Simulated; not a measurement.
Dispersion coefficients C6 (hartree bohr^6) between ground-configuration atoms and ions, from the Casimir-Polder integral (3/pi) of alpha_A(iw) alpha_B(iw). All-electron calculation, non-relativistic Kohn-Sham, LDA (Slater exchange, VWN5 correlation), spin-polarised, spherical densities, point nucleus; open shells are filled with parallel spins first (spin-orbit coupling, left out, can overturn this in heavy ions). Program: a radial shooting solver on a logarithmic mesh with Libxc functionals. Response by self-consistent Sternheimer equations with the Hartree and adiabatic LDA kernel. For heavy and open-shell atoms this level of theory can miss by tens of per cent.

C6,Th3+,Db+,Mg2+,Ge,Be3+,Ca,Mg
Th3+,84.18,,,,,,
Db+,223.5,845.5,,,,,
Mg2+,6.425,13.89,0.6241,,,,
Ge,152.8,566.5,9.261,382.7,,,
Be3+,0.2848,0.5710,0.03156,0.3731,0.001764,,
Ca,270.4,1238,14.91,812.6,0.5787,1991,
Mg,162.8,710.6,9.021,471.9,0.3508,1103,622.8

Static polarisabilities (bohr^3): Th3+ ([Rn] 5f1) 10.79, Db+ ([Rn] 5f14 6d2 7s2) 72.26, Mg2+ ([Ne]) 0.5135, Ge ([Ar] 3d10 4s2 4p2) 44.22, Be3+ (1s1) 0.01896, Ca ([Ar] 4s2) 148.6, Mg ([Ne] 3s2) 71.38. The combination rule 2 Ca Cb / ((alpha_b/alpha_a) Ca + (alpha_a/alpha_b) Cb) gives 1244 for Db+-Ca, against 1238 from the integral.

Timing: 7 timed runs behind this needed 0.08 to 5.4 s of wall time each (median 0.6 s), on one thread (processor not recorded).
